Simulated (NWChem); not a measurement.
```json
[
 {"": "A", "SMILES": "FS(F)(F)F", "formula": "SF4", "geometry optimised at": "PBE0/def2-SVP"},
 {"": "B", "SMILES": "[SeH][Zn][Cl]", "formula": "ZnHSeCl", "geometry optimised at": "PBE0/def2-SVP"},
 {"": "C", "SMILES": "Cl[Se][SeH]", "formula": "HSe2Cl", "geometry optimised at": "PBE0/def2-SVP"},
 {"": "D", "SMILES": "[F][Zr]([F])([F])[F]", "formula": "ZrF4", "geometry optimised at": "PBE0/def2-SVP"}
]
```

Task: Rank by lowest singlet excitation energy, lowest first, as NWChem gives it at PBE0/def2-SVPD, TDA; def2 core potentials past Kr. Flexible species stand in one conformer each, which need not be the lowest.

Result: C (3.02 eV), B (4.56 eV), A (6.63 eV), D (8.97 eV)
